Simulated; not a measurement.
All-electron atom: Ra2+ in [Hg] 6p5.75 5f0.25 (fractional occupations, a model configuration). All-electron calculation, scalar-relativistic Kohn-Sham, BLYP, spin-polarised, spherical densities, finite nucleus; open shells are filled with parallel spins first (spin-orbit coupling, left out, can overturn this in heavy ions); Fermi nuclear charge, rms radius 5.7211 fm. Program: a radial shooting solver on a logarithmic mesh with Libxc functionals.

Unscreened Slater integrals over Kohn-Sham orbitals (cm^-1). They are taken over the spin-up orbitals. Empty in this configuration: 7s.

| integral | value |
|---|---|
| F0(5f,5f) | 86172 |
| F2(5f,5f) | 39108 |
| F4(5f,5f) | 24343 |
| F6(5f,5f) | 17466 |
| F0(5f,6p) | 90159 |
| F2(5f,6p) | 43287 |
| G2(5f,6p) | 36333 |
| G4(5f,6p) | 25074 |
| F0(5f,6s) | 99426 |
| G3(5f,6s) | 32758 |
| F0(5f,5d) | 115270 |
| F2(5f,5d) | 42844 |
| F4(5f,5d) | 25055 |
| G1(5f,5d) | 44176 |
| G3(5f,5d) | 26712 |
| G5(5f,5d) | 18832 |
| F0(5f,7s) | 58518 |
| G3(5f,7s) | 10467 |
| F0(6p,6p) | 95734 |
| F2(6p,6p) | 52343 |
| F0(6p,6s) | 104750 |
| G1(6p,6s) | 65401 |
| F0(6p,5d) | 117080 |
| F2(6p,5d) | 38511 |
| G1(6p,5d) | 12304 |
| G3(6p,5d) | 11379 |
| F0(6p,7s) | 60297 |
| G1(6p,7s) | 6996.4 |
| F0(6s,6s) | 118260 |
| F0(6s,5d) | 139400 |
| G2(6s,5d) | 25526 |
| F0(6s,7s) | 62051 |
| G0(6s,7s) | 3055.5 |
| F0(5d,5d) | 198230 |
| F2(5d,5d) | 104970 |
| F4(5d,5d) | 71134 |
| F0(5d,7s) | 65009 |
| G2(5d,7s) | 2812.4 |
| F0(7s,7s) | 50160 |

Derived for the open shells (J is the average intra-shell exchange parameter used in DFT+U). 6p: J = F2/5 = 10470 cm^-1. 5f: F4/F2 = 0.622, F6/F2 = 0.447, J = (286 F2 + 195 F4 + 250 F6)/6435 = 3154 cm^-1.

The run behind this took 0.35 s of wall time on one thread of Arm Neoverse V2. The host was shared, so the time is rough.
